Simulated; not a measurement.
The numbers below are computed, except where a source is named.
Cm13+, configuration [Hg] 5f1 6p2.

Level of theory: scalar-relativistic Kohn-Sham, BLYP, spin-polarised, spherical densities, finite nucleus; open shells are filled with parallel spins first (spin-orbit coupling, left out, can overturn this in heavy ions); Fermi nuclear charge, rms radius 5.8153 fm (a radial shooting solver on a logarithmic mesh with Libxc functionals).

Energy parts (hartree):
| part | energy |
|---|---|
| total | -31155.4920 |
| kinetic | 37292.0213 |
| electron-nucleus | -78742.1056 |
| Hartree | 10796.6977 |
| exchange-correlation | -502.1055 |

Orbitals (lengths in bohr, moments of r in powers of bohr):
| orbital | occ. | eigenvalue (hartree) | <r^2> |
|---|---|---|---|
| 1s up | 1 | -4738.593 | 0.0002317 |
| 1s down | 1 | -4738.586 | 0.0002317 |
| 2s up | 1 | -907.8474 | 0.003441 |
| 2s down | 1 | -907.8441 | 0.003441 |
| 2p up | 3 | -744.5467 | 0.003148 |
| 2p down | 3 | -744.5418 | 0.003148 |
| 3s up | 1 | -238.8594 | 0.02205 |
| 3s down | 1 | -238.8485 | 0.02204 |
| 3p up | 3 | -193.9674 | 0.02404 |
| 3p down | 3 | -193.9559 | 0.02404 |
| 3d up | 5 | -157.4280 | 0.02009 |
| 3d down | 5 | -157.4182 | 0.02009 |
| 4s up | 1 | -68.69782 | 0.1007 |
| 4s down | 1 | -68.68733 | 0.1007 |
| 4p up | 3 | -54.03716 | 0.1187 |
| 4p down | 3 | -54.02710 | 0.1187 |
| 4d up | 5 | -40.13701 | 0.1287 |
| 4d down | 5 | -40.12597 | 0.1287 |
| 4f up | 7 | -25.74886 | 0.1241 |
| 4f down | 7 | -25.73521 | 0.1240 |
| 5s up | 1 | -21.99245 | 0.4130 |
| 5s down | 1 | -21.95495 | 0.4124 |
| 5p up | 3 | -17.27468 | 0.5196 |
| 5p down | 3 | -17.23075 | 0.5182 |
| 5d up | 5 | -12.48278 | 0.6739 |
| 5d down | 5 | -12.42787 | 0.6699 |
| 5f up | 1 | -7.85234 | 1.016 |
| 5f down | 0 | -7.77455 | 1.005 |
| 6s up | 1 | -9.23080 | 1.546 |
| 6s down | 1 | -9.11759 | 1.543 |
| 6p up | 2 | -7.67638 | 1.975 |
| 6p down | 0 | -7.56018 | 1.989 |

The highest occupied level is 6p up at -208.88 eV. The configuration is held as typed, so some empty levels lie below it. Summed over all electrons, <r^2> = 23.07 bohr^2, which gives a Langevin (diamagnetic) susceptibility term of -18.3 x 10^-6 cm^3/mol. Spin moment in Bohr magnetons: 3. For comparison, the ionisation energy in NIST's Atomic Spectra Database is 235 eV (theoretical). In exact Kohn-Sham theory the highest level is minus the ionisation energy, but local and semilocal functionals leave it too shallow, through self-interaction and a potential that decays too fast; potentials with the right tail come closer. The electron density at the nucleus is 9.657e+06 e/bohr^3 (large components only). The density falls to 0.001 e/bohr^3 at r = 2.48 bohr. The spin density at the nucleus is -49.31 e/bohr^3 (1s -7.53, 2s 1.80, 3s -2.58, 4s 6.39, 5s -17.51, 6s -29.89).

The run behind this took 0.36 s of wall time on one thread (processor not recorded).
